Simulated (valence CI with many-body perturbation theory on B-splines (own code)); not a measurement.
Results of a calculation; reference values are marked as such.
**From CI to CI+MBPT in Ds⁶⁰⁺**

Level of theory: valence CI with perturbative core correlation (CI+MBPT): four valence electrons over a frozen Dirac-Fock core [Kr] 4d10, a basis of 8 s, 8 p, 9 d, 9 f, 6 g, 3 h, 2 i functions for each j, with the one-electron correlation potential Σ1, the two-electron term Σ2, the three-electron term Σ3, Breit, model QED; selected CI, second order for the rest, scaled by the run's own slope (own B-spline code, finite nucleus).

The last digits are not significant, and no measured levels were compared; by estimate large intervals hold to a few tenths of a per cent, small ones and those within an open d or f shell to about a per cent. Only levels of the ground parity were solved; by the run's estimate the other parity begins above the list, which can be wrong where configurations are misplaced. The start configuration was taken from a lighter ion of the sequence.

Each rung adds one term. CI alone is the Dirac-Coulomb CI over the frozen core; QED comes last and gives the full result, which names the levels. Energies are above (4f5/2^4) J=4 on the same rung, in cm⁻¹.

Levels are named by their leading jj configuration (3d3/2^4 stands for four electrons in 3d with j = 3/2), which in mixed levels can hold well under half, so a name can repeat and another be missing. Letters in brackets count levels of one name in rising energy.

```
                  Level  CI alone
          (4f5/2^4) J=2     57032
          (4f5/2^4) J=0    186574
(4f5/2^3 4f7/2) J=5 [a]    285327
(4f5/2^3 4f7/2) J=4 [a]    317023
(4f5/2^3 4f7/2) J=1 [a]    329785
(4f5/2^3 4f7/2) J=6 [a]    345061
    (4f5/2^3 4f7/2) J=7    354731
(4f5/2^3 4f7/2) J=3 [a]    348567
    (4f5/2^3 4f7/2) J=8    361840
(4f5/2^3 4f7/2) J=2 [a]    352522
(4f5/2^3 4f7/2) J=3 [b]    360474
(4f5/2^3 4f7/2) J=2 [b]    377219
(4f5/2^3 4f7/2) J=5 [b]    403973
(4f5/2^3 4f7/2) J=4 [b]    438004
(4f5/2^3 4f7/2) J=1 [b]    460354
(4f5/2^3 4f7/2) J=6 [b]    500635
```

Task: What do these energies become with core correlation, Breit and QED?

Result: (4f5/2^4) J=2 57420 (+388); (4f5/2^4) J=0 186708 (+134); (4f5/2^3 4f7/2) J=5 [a] 282747 (-2581); (4f5/2^3 4f7/2) J=4 [a] 314619 (-2404); (4f5/2^3 4f7/2) J=1 [a] 330204 (+419); (4f5/2^3 4f7/2) J=6 [a] 336279 (-8783); (4f5/2^3 4f7/2) J=7 342742 (-11989); (4f5/2^3 4f7/2) J=3 [a] 345738 (-2829); (4f5/2^3 4f7/2) J=8 347086 (-14754); (4f5/2^3 4f7/2) J=2 [a] 350027 (-2495); (4f5/2^3 4f7/2) J=3 [b] 358210 (-2265); (4f5/2^3 4f7/2) J=2 [b] 373484 (-3735); (4f5/2^3 4f7/2) J=5 [b] 395077 (-8896); (4f5/2^3 4f7/2) J=4 [b] 430095 (-7909); (4f5/2^3 4f7/2) J=1 [b] 458471 (-1883); (4f5/2^3 4f7/2) J=6 [b] 487977 (-12658).

Task: How does the ionisation energy move along the ladder, and which term matters most?

Result: CI alone 3796.5, + Σ1 3800.5, + Σ2 3812.4, + Σ3 3812.5, + Breit 3810.0, + QED 3810.4 eV. The largest step is Σ2, 11.9 eV.

The calculation behind this needed 3.5 min (wall time) on one thread of Intel Xeon at 2.3 GHz. The host was shared, so the time is rough.
